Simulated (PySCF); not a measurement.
A series of related molecules.

All values: PBE0/def2-SVPD (PySCF) at GFN2-xTB geometries, gas phase, one conformer each. Core orbitals are frozen in the response; Δα² is half the sum of the squared differences of the principal polarisabilities.

Question: Rank by mean static polarisability, highest first.
A. `C#C[SiH2]/C=N\C`
B. `C#C[SiH2]c1ccccc1`
C. `C#C[SiH2]CC#N`
D. `C#C[SiH2]C(Cl)Cl`

Answer: B (16.93 Å³), D (13.05 Å³), A (11.96 Å³), C (11.07 Å³).

Question: Rank by polarisability anisotropy Δα, highest first.
A. `[CH:1]#[C:2][SiH2:3][S:4][CH3:5]` with C2–Si3–S4–C5 55°
B. `[CH:1]#[C:2][SiH2:3][CH:4]([Cl:5])[Cl:6]` with C2–Si3–C4–Cl5 175°
C. `[CH:1]#[C:2][SiH2:3][c:4]1[cH:5][cH:6][cH:7][cH:8][cH:9]1` with C2–Si3–C4–C5 27°
D. `[CH:1]#[C:2][SiH2:3][CH2:4][C:5]#[N:6]` with C2–Si3–C4–C5 180°
E. `[CH:1]#[C:2][SiH2:3][N:4]([CH3:5])[CH3:6]` with C2–Si3–N4–C5 -42°

Answer: C (9.43 Å³), D (7.21 Å³), B (5.89 Å³), E (4.57 Å³), A (3.88 Å³).

Question: Rank by dipole moment, highest first.
A. `[CH:1]#[C:2][SiH2:3]/[CH:4]=[N:5]\[CH3:6]` with C2–Si3–C4–N5 -55°
B. `[CH:1]#[C:2][SiH2:3][N:4]([CH3:5])[CH3:6]` with C2–Si3–N4–C5 -42°
C. `[CH:1]#[C:2][SiH2:3][CH2:4][C:5]#[N:6]` with C2–Si3–C4–C5 180°
D. `[CH:1]#[C:2][SiH2:3][CH:4]([Cl:5])[Cl:6]` with C2–Si3–C4–Cl5 175°
E. `[CH:1]#[C:2][SiH2:3][S:4][CH3:5]` with C2–Si3–S4–C5 55°
F. `[CH:1]#[C:2][SiH2:3][C:4](=[O:5])[C:6]([F:7])([F:8])[F:9]` with C2–Si3–C4–O5 -121°

Answer: C (4.43 D), F (2.82 D), D (2.17 D), E (1.75 D), A (1.26 D), B (0.75 D).

All values together:

```
                SMILES    formula  μ (D)  HOMO (eV)  LUMO (eV)  α (Å³)  Δα (Å³)  electrons  α per electron (Å³)
     C#C[SiH2]c1ccccc1     C8H8Si   0.74      -7.45      -0.71   16.93     9.43         70                0.242
       C#C[SiH2]/C=N\C    C4H7NSi   1.26      -6.80      -1.06   11.96     4.00         52                0.230
        C#C[SiH2]N(C)C    C4H9NSi   0.75      -6.40      -0.16   12.01     4.57         54                0.222
      C#C[SiH2]C(Cl)Cl  C3H4Cl2Si   2.17      -8.18      -0.86   13.05     5.89         70                0.186
           C#C[SiH2]SC    C3H6SSi   1.75      -6.88      -0.60   12.09     3.88         54                0.224
         C#C[SiH2]CC#N    C4H5NSi   4.43      -8.60      -0.65   11.07     7.21         50                0.221
C#C[SiH2]C(=O)C(F)(F)F  C4H3F3OSi   2.82      -7.93      -2.48   11.28     3.87         76                0.148
```

Conformers: `[CH:1]#[C:2][SiH2:3][c:4]1[cH:5][cH:6][cH:7][cH:8][cH:9]1` with C2–Si3–C4–C5 27°; `[CH:1]#[C:2][SiH2:3]/[CH:4]=[N:5]\[CH3:6]` with C2–Si3–C4–N5 -55°; `[CH:1]#[C:2][SiH2:3][N:4]([CH3:5])[CH3:6]` with C2–Si3–N4–C5 -42°; `[CH:1]#[C:2][SiH2:3][CH:4]([Cl:5])[Cl:6]` with C2–Si3–C4–Cl5 175°; `[CH:1]#[C:2][SiH2:3][S:4][CH3:5]` with C2–Si3–S4–C5 55°; `[CH:1]#[C:2][SiH2:3][CH2:4][C:5]#[N:6]` with C2–Si3–C4–C5 180°; `[CH:1]#[C:2][SiH2:3][C:4](=[O:5])[C:6]([F:7])([F:8])[F:9]` with C2–Si3–C4–O5 -121°.

Question: How closely does the mean polarisability follow the number of electrons in this set?

Answer: The correlation coefficient is 0.42; α per electron runs from 0.148 to 0.242 Å³.

Run times: 7 timed runs behind this (TDDFT PBE0/def2-SVPD; inputs of 10 to 17 atoms) took 21 s to 2.6 min of wall time each (median 57 s), on one thread of Arm Neoverse V2 or Intel Xeon at 2.5 GHz. The hosts were shared with other jobs, which can slow a run.
